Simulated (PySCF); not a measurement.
**Distorted geometries of [HfO(CH3)3]−**

[HfO(CH3)3]− (singlet). PySCF 2.14.0, RKS TPSS, Hf def2-SVP with ECP60, O def2-SVP, C def2-SVP, H def2-SVP; non-relativistic Hamiltonian with scalar-relativistic core potentials where named; density fitting; no spin-orbit coupling. Relaxed geometry:

```xyz
14

Hf    0.0251   -0.0242    0.0009
O     1.1446    0.9571    1.0426
C    -1.3151   -1.3283    1.3959
H    -0.7218   -2.0713    1.9767
H    -1.8647   -0.7286    2.1559
H    -2.0879   -1.9139    0.8448
C     1.3201   -1.3633   -1.4005
H     1.9234   -0.7543   -2.1117
H     2.0559   -1.9874   -0.8461
H     0.7227   -2.0671   -2.0264
C    -1.2815    1.4380   -1.2594
H    -1.9124    0.9203   -2.0197
H    -1.9834    2.0265   -0.6259
H    -0.6793    2.1905   -1.8153
```

Problem. Order these distorted geometries by energy above the relaxed one, lowest first.
A.
```xyz
14

Hf   -0.1774    0.0351    0.0113
O     1.1888    0.9863    0.9353
C    -1.2755   -1.2180    1.4659
H    -0.7611   -2.0891    2.0384
H    -1.7246   -0.6768    2.1011
H    -2.1291   -1.9108    0.7933
C     1.3270   -1.3254   -1.3453
H     1.9126   -0.6554   -2.1001
H     2.0222   -2.2089   -0.8676
H     0.7501   -2.0713   -2.0752
C    -1.3700    1.4663   -1.3176
H    -1.6959    0.8397   -1.8854
H    -1.9214    1.9512   -0.5641
H    -0.7998    2.1712   -1.8784
```
B.
```xyz
14

Hf    0.0305    0.0137   -0.0088
O     1.1308    0.9851    1.0076
C    -1.3429   -1.3808    1.3588
H    -0.7829   -2.0609    2.1237
H    -1.8269   -0.6763    2.1821
H    -2.0921   -1.8840    0.9650
C     1.2911   -1.3057   -1.5239
H     1.8747   -0.7886   -2.0671
H     2.0674   -2.1727   -0.9742
H     0.7228   -2.0732   -2.0011
C    -1.3090    1.4672   -1.2201
H    -1.8629    0.9133   -2.0802
H    -1.9521    2.1405   -0.6443
H    -0.6028    2.1165   -1.8058
```
C.
```xyz
14

Hf    0.0557   -0.0038   -0.0121
O     1.1547    1.0246    1.0182
C    -1.3237   -1.3064    1.3647
H    -0.7139   -2.1006    1.9825
H    -1.8778   -0.7341    2.1505
H    -2.0696   -1.9009    0.8457
C     1.3259   -1.3881   -1.3791
H     1.8963   -0.7414   -2.1393
H     2.0083   -2.0288   -0.8563
H     0.7573   -2.0853   -2.0097
C    -1.2843    1.4350   -1.2643
H    -1.8995    0.9083   -2.0268
H    -2.0063    2.0429   -0.6230
H    -0.6773    2.1728   -1.7396
```

Solution. C (0.20 eV), B (1.67 eV), A (3.15 eV).

Problem. Which forces (eV/Å) act in the one that lies 1.67 eV up?

Solution. 
```
Hf  -0.92 -1.51 -0.54
O    0.75  0.69  0.72
C    4.57  3.65  4.76
H   -0.47  0.45 -1.25
H    0.43 -0.68 -1.36
H   -4.26 -3.05 -2.32
C   -2.33 -5.67  7.39
H    4.77  4.05 -5.09
H   -1.49  2.40 -0.78
H   -1.10 -0.47 -1.44
C    0.54 -0.79 -1.56
H    0.14  0.66  1.21
H   -0.53  0.19 -0.02
H   -0.12  0.06  0.28
```
Forces carry noise of the integration grid, about 0.01 to 0.03 eV/Å.

No frequency check is given that shows the relaxed geometry to be a minimum.

Cost: 4 timed runs behind this (inputs of 14 atoms) took 6.1 s to 3.3 min of wall time each, on 4 threads of Intel Xeon Platinum 8559C (Emerald Rapids). The hosts were shared, so the times are rough.
